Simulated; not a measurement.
Task: Valence configurations of neutral darmstadtium (all share [Rn]). All-electron calculation, Dirac Kohn-Sham, PBEsol, spin-unpolarised, spherical densities, point nucleus; open shells are shared between the two j in proportion to 2j + 1. Program: a radial shooting solver on a logarithmic mesh with Libxc functionals. Order these by energy: 5f13.5 6d9 7s1 7p0.5; 5f13.5 6d9.5 7s1; 5f14 6d9 7p1; 5f14 6d8 7s1 7p1; 5f14 6d7 7s2 7p1; 5f14 6d8 7s2; 5f14 6d9 7s1; 5f14 6d10; 5f14 6d8.5 7s1.5; 5f13 6d9 7s2.

Result: From the lowest, in eV above it: 5f14 6d8 7s2 0.000; 5f14 6d8.5 7s1.5 1.029; 5f14 6d9 7s1 2.154; 5f14 6d10 4.671; 5f14 6d7 7s2 7p1 6.325; 5f14 6d8 7s1 7p1 7.703; 5f14 6d9 7p1 9.506; 5f13.5 6d9.5 7s1 27.212; 5f13.5 6d9 7s1 7p0.5 29.980; 5f13 6d9 7s2 52.067. A standard periodic table (an extrapolation for this element) lists [Rn] 5f14 6d9 7s1 as the ground configuration; this level of theory puts 5f14 6d8 7s2 lower, by 2.154 eV. The energies are those of spherical spin-averaged densities, not of single terms.

Cost: 10 timed runs behind this took 0.23 to 0.25 s of wall time each (median 0.23 s), on one thread (processor not recorded).
